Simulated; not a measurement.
Reactions of CH5FO2Si, SMILES `OC[SiH](O)F`.

Computed with an electronic-structure code on PBE0-D4/def2-TZVP structures; ΔE is electronic, products minus reactants. CCSD(T)/CBS adds triple-zeta CCSD(T) − MP2 to the extrapolated MP2 energy (def2 sets, frozen cores). This one scheme is used for every species. DFT in def2-TZVPP. No spin–orbit coupling; open shells (•) take unrestricted orbitals. Elements past krypton have def2 core potentials. For Te outer-core shells are correlated without core-valence functions, which leaves a few kJ/mol of doubt a bond. Each species was taken in one conformer, which may not be the lowest.

```tsv
reaction	CCSD(T)/CBS(def2) (eV)
`OC[SiH](O)F` → `OC(O)(F)[SiH3]`	3.52
`OC[SiH](O)F` → `[CH2]O`• + `O[SiH]F`•	?
`OC[SiH](O)F` + H₂ → `C[SiH](O)F` + H₂O	?
`OC[SiH](O)F` → `OCF` + `O[SiH]`	3.90
`OC[SiH](O)F` + `C#CF` → `OCC#CF` + `O[SiH2]F`	0.17
`OC[SiH](O)F` + H₂Te → `O[SiH](F)[TeH]` + CH₃OH	-0.69
`OC[SiH](O)F` + NH₃ → `N[SiH](F)CO` + H₂O	0.42
`OC[SiH](O)F` + H₂S → `OC[SiH](F)S` + H₂O	0.46
`OC[SiH](O)F` + H₂ → `OC[SiH2]O` + H–F	?
`OC[SiH](O)F` → `OCO` + `F[SiH]`	3.65
```

(1) Fill in the missing values. (Best estimate.)

Largest T1 diagnostic: 0.016, for `[CH2]O`•.

Answers

(1) The program gave: `OC[SiH](O)F` → `[CH2]O`• + `O[SiH]F`•: +3.86 eV; `OC[SiH](O)F` + H₂ → `C[SiH](O)F` + H₂O: -1.45 eV; `OC[SiH](O)F` + H₂ → `OC[SiH2]O` + H–F: +1.47 eV.

Wall-clock times of runs on species here (2 to 11 atoms): PBE0-D4/def2-TZVPP single point (23 runs), 0.05 to 6.5 s each; PBE0-D4/def2-TZVP vibrational analysis (20 runs), 0.15 s to 2.7 min each. They ran on 2 to 4 threads of various AMD EPYC and Arm Neoverse processors (where recorded). Some hosts were shared, so the times are rough. The program was a development build.
